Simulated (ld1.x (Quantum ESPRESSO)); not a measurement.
**An odd input for ld1.x (Quantum ESPRESSO) 7.5 (antimony (Sb))**

Command:

```bash
ld1.x < Sb.in > Sb.out
```

Input:

```
&input
   title='Sb', zed=51., rel=2, dft='PBESOL', iswitch=3,
   config='[Kr] 4d10 5s2 5p3 5d-2', rel_dist='average',
   nld=5, rlderiv=2.35, eminld=-3.0, emaxld=5.0, deld=0.02
 /
 &inputp
   pseudotype=4, tm=.true., lloc=1,
   nlcc=.false.,
   file_pseudopw='Sb.UPF', file_wfcaegen='ae.wfc', file_wfcncgen='nc.wfc', file_beta='beta', file_chi='chi'
 /
3
5S  1  0   2.00   0.00  2.05  2.05  0.0
5D  3  2  -2.00   0.45  2.15  2.15  0.0
5P  2  1   3.00   0.00  1.75  1.75  0.0
 &test
   configts(1)='5s2 5p3'
 /
```

This is an input that runs to its end, with one change: pseudotype changed from 2 to 4. The unchanged file is no sound one. Note: ghost states, extra bound levels that the all-electron valence spectrum of the same l lacks: d3/2 at -238.2 eV, d5/2 at -192.8 eV, s at -104.9 eV. A true bound ghost makes a file unfit for plane-wave use. The potential misses its own reference levels by up to 0.4 eV.

Problem. How does the run end?

Solution. The program refuses the input: "ld1_readin: specify correct pseudotype".

```
Program LD1 v.7.5

 %%%%%%%%%%%%%%%%%%%%%%%%%%%%%%%%%%%%%%%%%%%%%%%%%%%%%%%%%%%%%%%%%%%%%%%%%%%%%%
     Error in routine ld1_readin (1):
     specify correct pseudotype
 %%%%%%%%%%%%%%%%%%%%%%%%%%%%%%%%%%%%%%%%%%%%%%%%%%%%%%%%%%%%%%%%%%%%%%%%%%%%%%

     stopping ...
```
